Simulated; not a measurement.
Reactions of C2H4B2O (`BC#CBO`).

Calculated with an electronic-structure code (gas phase, PBE0-D4/def2-TZVP geometries, no zero-point term in ΔE). CCSD(T)/CBS is the MP2 limit (def2-TZVPP, def2-QZVPP) plus CCSD(T) − MP2 in def2-TZVPP, frozen cores. This one scheme is used for every species. DFT in def2-TZVPP. Elements past krypton have def2 core potentials. For Sn outer-core shells are correlated without core-valence functions, which leaves a few kJ/mol of doubt a bond. One conformer a species, not always the lowest.

```json
{"reaction": "`BC#CBO` + CH₃SH → `CSBO` + `BC#C`", "B2PLYP (kcal/mol)": "-3.1", "MP2/CBS(def2) (kcal/mol)": "-5.7"}
{"reaction": "`BC#CBO` + `CC[SiH3]` → `BCC[SiH3]` + `C#CBO`", "B2PLYP (kcal/mol)": "16.8", "MP2/CBS(def2) (kcal/mol)": "13.3"}
{"reaction": "`BC#CBO` + `N[SiH]1CN1` → `BN[SiH]1CN1` + `C#CBO`", "B2PLYP (kcal/mol)": "-17.6", "MP2/CBS(def2) (kcal/mol)": "-19.5"}
{"reaction": "`BC#CBO` + `OBF` → `OBOBF` + `BC#C`", "B2PLYP (kcal/mol)": "-12.5", "MP2/CBS(def2) (kcal/mol)": "-13.4"}
{"reaction": "`BC#CBO` + CH₄ → `CBO` + `BC#C`", "B2PLYP (kcal/mol)": "14.0", "MP2/CBS(def2) (kcal/mol)": "12.5"}
{"reaction": "`BC#CBO` + `C1[SiH2][SiH2]1` → `OB[SiH]1C[SiH2]1` + `BC#C`", "B2PLYP (kcal/mol)": "16.6", "MP2/CBS(def2) (kcal/mol)": "15.0"}
{"reaction": "`BC#CBO` + `BC` → `CBBO` + `BC#C`", "B2PLYP (kcal/mol)": "21.7", "MP2/CBS(def2) (kcal/mol)": "21.1"}
{"reaction": "`BC#CBO` + `C[SiH2]CF` → `BC[SiH2]CF` + `C#CBO`", "B2PLYP (kcal/mol)": "11.6", "MP2/CBS(def2) (kcal/mol)": "8.6"}
{"reaction": "`BC#CBO` + `C#[C][SnH3]` → `[BH2][SnH2][C]#C` + `C#CBO`", "B2PLYP (kcal/mol)": "18.9", "MP2/CBS(def2) (kcal/mol)": "15.3"}
{"reaction": "`BC#CBO` + `BC[SiH3]` → `BC(B)[SiH3]` + `C#CBO`", "B2PLYP (kcal/mol)": "8.8", "MP2/CBS(def2) (kcal/mol)": "4.2"}
```

Give the CCSD(T)/CBS values in the same order. (Estimate.)

The program gave: -4.5, 14.2, -19.0, -13.2, 12.5, 14.7, 20.1, 9.2, 15.6, 5.4 kcal/mol.

Largest T1 diagnostic: 0.016, for `BC#CBO`.

Wall-clock times of runs on species here (5 to 13 atoms): PBE0-D4/def2-TZVPP single point (23 runs), 0.25 to 3.8 s each; MP2/def2-QZVPP single point (18 runs), 9 s to 19 min each; PBE0-D4/def2-TZVP relaxation (23 runs), 0.85 to 72 s each; PBE0-D4/def2-TZVP vibrational analysis (19 runs), 1.7 s to 3.1 min each. They ran on 2 to 4 threads of various AMD EPYC, Arm Neoverse and Intel Xeon processors (where recorded). Some hosts were shared with other jobs. The program was a development build.
